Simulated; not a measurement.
Coulomb parameter of the 5f shell of the californium ion Cf+ in the model configuration [Rn] 5f10 7s1, as a second difference U = [E(n + 0.5) + E(n - 0.5) - 2 E(n)] / (0.5)^2 with all orbitals relaxed. "Bare": the charge of the atom changes with n. "Screened": the 7s shell takes up the change at fixed total charge, which measures U(5f,5f) + U(7s,7s) - 2 U(5f,7s). All-electron calculation, Dirac Kohn-Sham, LDA (Slater exchange, Perdew-Wang correlation), spin-unpolarised, spherical densities, point nucleus; open shells are shared between the two j in proportion to 2j + 1. Program: a radial shooting solver on a logarithmic mesh with Libxc functionals.

case               configuration  E - E(n) (eV)
start              [Rn] 5f10 7s1          0.000
bare +0.5        [Rn] 5f10.5 7s1         -3.914
bare -0.5         [Rn] 5f9.5 7s1          6.966
screened +0.5  [Rn] 5f10.5 7s0.5         -0.115
screened -0.5   [Rn] 5f9.5 7s1.5          1.019

U(bare) = 12.208 eV, U(screened by 7s) = 3.618 eV.

Cost: 5 timed runs behind this needed 0.21 to 0.23 s of wall time each (median 0.22 s), on one thread (processor not recorded).
